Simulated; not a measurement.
CH$_{5}$AlClN, closed shell: at the start structure of a reaction step.

in.yaml

```yaml
crystal:
  periodic: [false, false, false]
  atoms:
    - {symbol: Al, position_ang: [-0.444513, 0.414099, 0.088233]}
    - {symbol: N, position_ang: [0.504987, 1.422346, -0.997529]}
    - {symbol: C, position_ang: [0.063165, -1.379323, 0.613472]}
    - {symbol: H, position_ang: [1.008331, -1.688057, 0.160414]}
    - {symbol: Cl, position_ang: [-2.222528, 1.279036, 0.815748]}
    - {symbol: H, position_ang: [1.375034, 1.149740, -1.424385]}
    - {symbol: H, position_ang: [0.250825, 2.355529, -1.277270]}
    - {symbol: H, position_ang: [0.168789, -1.451321, 1.699639]}
    - {symbol: H, position_ang: [-0.704090, -2.102050, 0.321678]}
basis:
  gaussian: {orbitals: def2-SVP}
hamiltonian: {xc: lda}
```

Launched with

```bash
dft run in.yaml --threads 4 --pin off --events-out ev --progress --plain --max-ram 9574MiB
```

What the program printed:

```
Functional definition: SPW92
  name "SPW92"
  cite "Dirac, Proc. Camb. Phil. Soc. 26, 376 (1930) doi:10.1017/S0305004100016108"
  cite "Slater, Phys. Rev. 81, 385 (1951) doi:10.1103/PhysRev.81.385"
  cite "Perdew & Wang, Phys. Rev. B 45, 13244 (1992) doi:10.1103/PhysRevB.45.13244"
  exchange = slater_x
  correlation = pw_c
1008 factors; their error is unknown
mean field evaluation 1: about -21614.3900 eV, gradient 8.7e1 eV
mean field evaluation 2: about -21563.2731 eV, gradient 1.5e2 eV
mean field evaluation 4: about -21630.6086 eV, gradient 1.5e1 eV
mean field evaluation 8: about -21631.1825 eV, gradient 6.6e-2 eV
mean field -21631.13415935 eV, -794.9295182468 hartree, gradient 6.3e-5 eV, S^2 0.000000; 0 other end points of the search recorded, 0 dependent functions left out
reference -21631.13419435 eV, -794.9295195330 hartree; 24, 24 occupied and 65, 65 virtual orbitals, 1008 factors
Total energy: -21631.13419435 eV, -794.9295195330 hartree
```

Hardware: 4 CPU threads of an Arm Neoverse V1, shared host. Wall time about 0.35 s.
